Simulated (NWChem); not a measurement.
# AlH$_{4}$SF; SMILES of its parts S.[F][AlH2]

```xyz
7

Al    -0.6578    -0.9221     0.0000
H     -1.4094    -0.8805     1.4003
H     -1.4094    -0.8805    -1.4003
F      0.8751    -1.5992     0.0000
S      0.0917     1.5708     0.0000
H      1.0136     1.5036     0.9831
H      1.0136     1.5036    -0.9831
```
Atoms are numbered in this order, from 1.

Structure relaxed at the B3LYP/6-31G* (spherical d) level.

Symmetry labels are those of Cs in the frame above (b1 and b2, or b-type labels, depend on it).

Question: List the 4 lowest vertical singlet excitations from B3LYP/6-31G* (spherical d), full TDDFT (NWChem).

Answer: 
```
state  energy (eV)  oscillator strength  symmetry  leading excitation (squared amplitude)
-----  -----------  -------------------  --------  --------------------------------------
S1            6.16                0.023        a'                      HOMO → LUMO (0.99)
S2            6.45                0.001        a"                    HOMO → LUMO+1 (0.90)
S3            6.54                0.000        a"                    HOMO−1 → LUMO (0.88)
S4            7.35                0.065        a'                  HOMO−1 → LUMO+1 (0.97)
```
